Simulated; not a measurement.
Sg II, 105 electrons, occupied as [Rn] 5f14 6d3 7s2 (the NIST ground configuration). Method: scalar-relativistic Kohn-Sham, PBE, spin-polarised, spherical densities, finite nucleus; open shells are filled with parallel spins first (spin-orbit coupling, left out, can overturn this in heavy ions); Fermi nuclear charge, rms radius 5.97 fm (estimated from 0.836 A^(1/3) + 0.57 fm); hard spherical wall at 2.5 bohr; computed with a radial shooting solver on a logarithmic mesh with Libxc functionals.

Radial electron density D(r) = 4 pi r^2 rho(r):

r (bohr),D(r) (e/bohr),spin D(r)
0.000938,45.41,-0.000120
0.001075,52.52,-0.000138
0.001231,60.44,-0.000157
0.001411,69.19,-0.000178
0.001616,78.72,-0.000200
0.001852,88.94,-0.000223
0.002121,99.72,-0.000247
0.00243,110.8,-0.000270
0.002784,121.9,-0.000294
0.00319,132.6,-0.000316
0.003655,142.5,-0.000337
0.004187,150.9,-0.000358
0.004797,157.3,-0.000380
0.005496,161.2,-0.000406
0.006297,162.3,-0.000441
0.007214,160.4,-0.000488
0.008265,156.0,-0.000552
0.009469,149.9,-0.000627
0.01085,143.7,-0.000692
0.01243,139.2,-0.000684
0.01424,138.6,-0.000472
0.01631,143.5,0.000196
0.01869,154.8,0.00176
0.02141,171.4,0.00492
0.02453,190.6,0.0107
0.02811,207.5,0.0205
0.0322,217.2,0.0358
0.03689,216.2,0.0578
0.04227,204.8,0.0869
0.04843,188.3,0.121
0.05548,175.2,0.154
0.06356,173.6,0.178
0.07282,185.5,0.180
0.08343,203.9,0.150
0.09559,215.3,0.0896
0.1095,208.5,0.0187
0.1255,184.3,-0.0252
0.1437,156.6,-0.00252
0.1647,142.9,0.0972
0.1887,148.9,0.229
0.2162,162.1,0.305
0.2477,162.3,0.252
0.2837,140.3,0.102
0.3251,105.5,-0.00469
0.3724,76.51,0.0846
0.4267,63.78,0.371
0.4888,63.08,0.646
0.5601,63.34,0.649
0.6417,58.07,0.327
0.7351,48.35,-0.0530
0.8422,38.11,-0.0839
0.9649,29.66,0.473
1.105,23.21,1.51
1.267,18.35,2.60
1.451,14.66,3.26
1.662,11.33,3.11
1.905,7.214,2.08
2.182,2.478,0.699

D(r) has 5 maxima, at r = 0.00620, 0.0341, 0.0979, 0.232, 0.534 bohr, and minima at 0.0136, 0.0601, 0.169, 0.459 bohr, inside which lie 1.79, 10.57, 30.34, 63.25 electrons.

Timing: the run behind this needed 0.26 s of wall time on one thread (processor not recorded).
